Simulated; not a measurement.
**Reading a saddle point**

A first-order saddle point of CH5NOSi, closed shell, PBE0-D4/def2-TZVP, with one imaginary mode of 1911i cm⁻¹:

```xyz
9
angstrom
H -0.9196 0.5132 -1.9141
N -0.2183 -0.5402 -1.5317
C -0.2925 0.2347 -0.4889
Si 0.4081 0.0255 1.2619
O -0.9713 1.2703 -0.8333
H 0.2536 -1.4323 -1.5714
H 1.3451 1.1440 1.5162
H -0.7238 0.0591 2.2163
H 1.1186 -1.2743 1.3451
```

Program: an electronic-structure code. Basis: def2-TZVPP and def2-QZVPP. Cores are frozen in the correlated methods. Extrapolation: Hartree–Fock as exp(−7.88 √X), correlation as X^−2.97.

Problem. Which contacts change along the imaginary mode, and what lies on either side? (A judgement: the text doesn't fix the answer.)

Solution. The calculation gives: The step is CH₅NOSi ([NH2][C]([O])[SiH3]) → CH₅NOSi ([NH][C]([OH])[SiH3]). Shortening one way: H1–O5; lengthening the same way: H1–N2.
```tsv
pair	one side (Å)	saddle (Å)	other side (Å)
H1–O5	2.51	1.32	0.97
H1–N2	1.01	1.32	2.25
```

Problem. Which side is lower, and how far does the saddle lie above each? (Judge from chemistry; the value comes from the calculation.)

Solution. By the calculation: The side with H1–N2 short is lower by 0.393 eV; the saddle lies 1.873 eV above it and 1.480 eV above the other (CCSD(T) at an estimated basis limit (MP2 extrapolated from triple and quadruple zeta, plus CCSD(T) − MP2 in triple zeta); electronic energies).

The T1 diagnostic stays at or below 0.020.

Labels in which every atom is bracketed show which atoms are joined, not bond orders.

For scale, one of the runs: CCSD(T)/def2-TZVPP, 205 basis functions, launched by `dft run in.yaml --threads 4 --pin off --events-out ev --progress --plain --max-ram 9574MiB`. The run took 38 s on 4 CPU threads of an Arm Neoverse V2 (shared host), with 2.7 GiB of host memory at its peak.
